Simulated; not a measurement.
Neutral darmstadtium: order these configurations by energy. Method: non-relativistic Kohn-Sham, PBE, spin-polarised, spherical densities, point nucleus; computed with a radial shooting solver on a logarithmic mesh with Libxc functionals. Open shells are filled with parallel spins first. [Rn] 5f13 6d10 7p1; [Rn] 5f13 6d10 7s1; [Rn] 5f14 6d10; [Rn] 5f14 6d8 7s1 7p1; [Rn] 5f14 6d8 7s2; [Rn] 5f14 6d9 7p1; [Rn] 5f14 6d9 7s1.

Answer. From the lowest, in eV above it: [Rn] 5f14 6d10 0.000; [Rn] 5f14 6d9 7s1 2.951; [Rn] 5f14 6d9 7p1 5.951; [Rn] 5f14 6d8 7s2 7.600; [Rn] 5f14 6d8 7s1 7p1 10.174; [Rn] 5f13 6d10 7s1 72.258; [Rn] 5f13 6d10 7p1 75.247.

Run times: 7 timed runs behind this needed 0.32 to 4.4 s of wall time each (median 0.34 s), on one thread (processor not recorded).
